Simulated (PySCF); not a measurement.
Species: C8H14NP.
Bonds: C1–C2, C2–C3 (triple), C3–P4, P4–N5 (double), N5–C6, P4–C7, C7–C8, C8–C9, C9–C10, P4–C10. Hydrogens: H11, H12, H13 on C1; H14, H15, H16 on C6; H17, H18 on C7; H19, H20 on C8; H21, H22 on C9; H23, H24 on C10.

Definitions: NICS(0) = −σiso at the ring centroid; NICS(1) = −σiso and NICS(1)zz = −σzz at ±1 Å along the ring normal z. Level: GIAO PBE0/pcSseg-1 (PySCF, non-relativistic, gas phase) on the GFN2-xTB geometry, one conformer.

Ring bond lengths (Å), with Mayer bond orders in brackets: P4–C7 1.830 (0.98), C7–C8 1.529 (1.02), C8–C9 1.529 (1.02), C9–C10 1.523 (1.00), C10–P4 1.865 (0.93).

**Question.** Give the NICS values of each ring in ppm.

**Answer.** 
```tsv
ring	type	NICS(0)	NICS(1), two faces	NICS(1)zz, two faces	rms pucker (Å)	centre to ring atoms, mean (Å)
P4–C7–C8–C9–C10	5-membered ring with P; formal bonds all single	-5.0	-3.4 / -4.6	-1.8 / -3.1	0.20	1.38
```

**Question.** What do they say, and how far can they be read as aromaticity?

**Answer.** 
- P4–C7–C8–C9–C10: mean NICS(1)zz -2.5 ppm, near zero. P4, C7, C8, C9, C10 have four or more neighbours, so the value isn't read as a sign of a π ring current.

**Question.** At the second NICS(1) probe listed for ring P4–C7–C8–C9–C10, 1 Å off the ring, how large is the induced field along the normal in 14.1 T applied along it?

**Answer.** NICSzz × B0 = -3.1 ppm × 14.1 T = -44 μT, against the applied field.

**Question.** List the ring angles and the Hirshfeld charges of the ring atoms.

**Answer.** 
- P4–C7–C8–C9–C10: P4 95.2° (+0.405 e), C7 105.5° (-0.108 e), C8 107.4° (-0.067 e), C9 106.5° (-0.070 e), C10 102.7° (-0.119 e); sum 517.3° against 540° for a flat convex ring.

**Question.** What are the shieldings of the ring atoms and their hydrogens in the same run (means over atoms taken as equivalent)?

**Answer.** 
| atoms | environment | σ isotropic (ppm) |
| --- | --- | --- |
| P4 | phosphorus bonded to 3 C and N | 339.5 |
| C7 (×2) | sp3 carbon bound to phosphorus | 150.1 |
| C8 (×2) | ring CH2 carbon | 157.6 |
| H17 (×2) | methylene hydrogen | 30.13 |
| H18 (×2) | methylene hydrogen | 29.73 |
| H19 (×2) | methylene hydrogen | 29.91 |
| H20 (×2) | methylene hydrogen | 29.91 |

Time: 75 s. Hardware: one thread, Arm Neoverse V1, on a shared host. This is the whole shielding run at PBE0/pcSseg-1, SCF included.
